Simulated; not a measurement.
Values are calculated unless marked as measured or tabulated.
Charge is removed step by step from the 7s down level of neutral seaborgium, starting from [Rn] 5f14 6d4 7s(up 1, down 1). Code: a radial shooting solver on a logarithmic mesh with Libxc functionals. Model: scalar-relativistic Kohn-Sham, r2SCAN, spin-polarised, spherical densities, finite nucleus; open shells are filled with parallel spins first (spin-orbit coupling, left out, can overturn this in heavy ions); meta-GGA in the generalised Kohn-Sham scheme; Fermi nuclear charge, rms radius 5.97 fm (estimated from 0.836 A^(1/3) + 0.57 fm).

removed (e)  E - E(0) (eV)  eigenvalue (eV)
0                    0.000           -5.668
0.1                  0.593           -6.192
0.2                  1.237           -6.712
0.3                  1.934           -7.226
0.4                  2.681           -7.732
0.5                  3.478           -8.226
0.6                  4.324           -8.705
0.7                  5.217           -9.162
0.8                  6.154           -9.583
0.9                  7.130           -9.943

The mean slope of the eigenvalue, de/dn, is 4.75 eV per electron.

Cost: 10 timed runs behind this needed 0.34 to 0.44 s of wall time each (median 0.36 s), on one thread of Intel Xeon Platinum 8375C. The hosts were shared with other jobs, which can slow a run.
